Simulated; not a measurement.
All-electron atom: Mo in [Ar] 3d10 4s2 4p5 4d5 5s2 (not the ground configuration).

Calculated with a radial shooting solver on a logarithmic mesh with Libxc functionals: Dirac Kohn-Sham, PW91, spin-unpolarised, spherical densities, point nucleus; open shells are shared between the two j in proportion to 2j + 1.

Energy parts (hartree):
part                       energy
total                 -4048.58578
kinetic                4198.09769
electron-nucleus      -9774.10441
Hartree                1651.55070
exchange-correlation   -124.12975

Orbitals (lengths in bohr, moments of r in powers of bohr):
orbital	occ.	eigenvalue (hartree)	<r>	small-component weight
1s1/2	2	-728.4721	0.03516	2.35e-02
2s1/2	2	-103.0542	0.1534	4.81e-03
2p1/2	2	-94.83495	0.1307	4.82e-03
2p3/2	4	-90.91626	0.1353	4.66e-03
3s1/2	2	-17.71666	0.4286	1.28e-03
3p1/2	2	-14.58758	0.4232	1.23e-03
3p3/2	4	-13.94214	0.4338	1.19e-03
3d3/2	4	-8.40670	0.4130	1.07e-03
3d5/2	6	-8.28446	0.4165	1.06e-03
4s1/2	2	-2.52844	1.098	2.95e-04
4p1/2	1.66667	-1.63012	1.199	2.49e-04
4p3/2	3.33333	-1.53540	1.229	2.39e-04
4d3/2	2	-0.24562	1.784	1.25e-04
4d5/2	3	-0.23659	1.805	1.22e-04
5s1/2	2	-0.18504	3.357	3.49e-05
5p1/2	0	-0.05762	4.723	1.70e-05
5p3/2	0	-0.05295	4.882	1.58e-05

The highest occupied level is 5s1/2 at -5.035 eV. Summed over all electrons, <r^2> = 60.95 bohr^2, which gives a Langevin (diamagnetic) susceptibility term of -48.3 x 10^-6 cm^3/mol. The density falls to 0.001 e/bohr^3 at r = 4.80 bohr.

Run on one thread of a shared host, so times are rough (Arm Neoverse V2): 0.14 s of CPU time, 0.14 s wall, 14 iterations on 2728 mesh points.
